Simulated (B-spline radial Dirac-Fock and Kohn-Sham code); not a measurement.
The K-LL Auger spectrum of Hs

System: neutral hassium in the configuration [Rn] 5f14 6d7 7s1 (not the ground configuration).

Method: Dirac-Fock (average of configuration) total-energy differences with a finite nucleus, the Breit interaction including its frequency dependence, and self-energy and vacuum-polarisation corrections. Computed with an atomic code on a B-spline grid. The two-hole levels come from diagonalising the Coulomb interaction among the jj configurations; intensities are independent-particle Coulomb rates. Kinetic energies are from the vacuum level. No correlation. Open outer shells are spectators and are not coupled to the holes. The rates lack the Breit term, which in heavy atoms raises K-L1L1 and K-L1L2. Labels follow the leading weight; the literature often keeps the label of the LS limit.

```tsv
kinetic energy (eV)	J	leading jj holes (weight)	leading LS term (weight)
103052.8	0	L1L1 (1.00)	¹S0 (1.00)
104105.2	1	L1L2 (1.00)	³P1 (0.66)
104171.7	0	L1L2 (1.00)	³P0 (1.00)
105006.7	0	L2L2 (1.00)	³P0 (0.66)
112836.8	1	L1L3 (1.00)	¹P1 (0.66)
112974.7	2	L1L3 (1.00)	³P2 (1.00)
113885.7	2	L2L3 (1.00)	¹D2 (0.67)
113922.4	1	L2L3 (1.00)	³P1 (1.00)
122602.0	0	L3L3 (1.00)	¹S0 (0.66)
122681.7	2	L3L3 (1.00)	³P2 (0.67)
```

The intensity is shared as follows: 104105.2 eV 31.8 %, 113885.7 eV 22.3 %, 103052.8 eV 20.2 %, 112836.8 eV 8.0 %, 104171.7 eV 7.0 %, 122681.7 eV 5.0 %, 112974.7 eV 3.1 %, 105006.7 eV 2.0 %, 122602.0 eV 0.3 %, 113922.4 eV 0.3 %.

The strongest line, by its leading LS label ³P1, lies at 104105.2 eV. The mean weight of the leading component is 1.00 in jj and 0.80 in LS coupling, so jj labels describe these levels better.
